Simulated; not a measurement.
All-electron atom: Rn III in [Hg] 6p4. Calculated with a radial shooting solver on a logarithmic mesh with Libxc functionals: Dirac Kohn-Sham, BLYP, spin-unpolarised, spherical densities, finite nucleus; open shells are shared between the two j in proportion to 2j + 1; Fermi nuclear charge, rms radius 5.6915 fm.

Normalised radial functions P(r) = r R(r) (large component), r in bohr:

r           5p3/2    6p3/2
0.002445   0.0112   0.0040
0.003367   0.0197   0.0071
0.004637   0.0341   0.0123
0.006334   0.0572   0.0207
0.008723   0.0943   0.0341
0.01201    0.1489   0.0538
0.01654    0.2210   0.0799
0.0226     0.2973   0.1074
0.03112    0.3492   0.1260
0.04286    0.3147   0.1133
0.05903    0.1300   0.0462
0.08129   -0.1937  -0.0708
0.111     -0.4635  -0.1674
0.1529    -0.3749  -0.1323
0.2106     0.1820   0.0716
0.29       0.6894   0.2471
0.3962     0.4272   0.1279
0.5456    -0.5336  -0.2289
0.7514    -1.2274  -0.3801
1.035     -1.0656  -0.0488
1.425     -0.4991   0.4883
1.947     -0.1327   0.7621
2.681     -0.0168   0.6354
3.692     -0.0008   0.3192
5.085     0.0000   0.0906
6.946     0.0000   0.0130
9.566     0.0000   0.0007
13.17     0.0000   0.0000

5p3/2: eigenvalue -138.55 eV, 3 radial nodes at r = 0.0678, 0.193, 0.462 bohr, <r> = 0.895 bohr, 90 % of the charge inside 1.28 bohr. 6p3/2: eigenvalue -23.617 eV, 4 radial nodes at r = 0.0677, 0.191, 0.448, 1.07 bohr, <r> = 2.33 bohr, 90 % of the charge inside 3.37 bohr.

Time and hardware: the calculation behind this took 0.17 s of wall time on one thread of Arm Neoverse V2. The host was shared with other jobs.
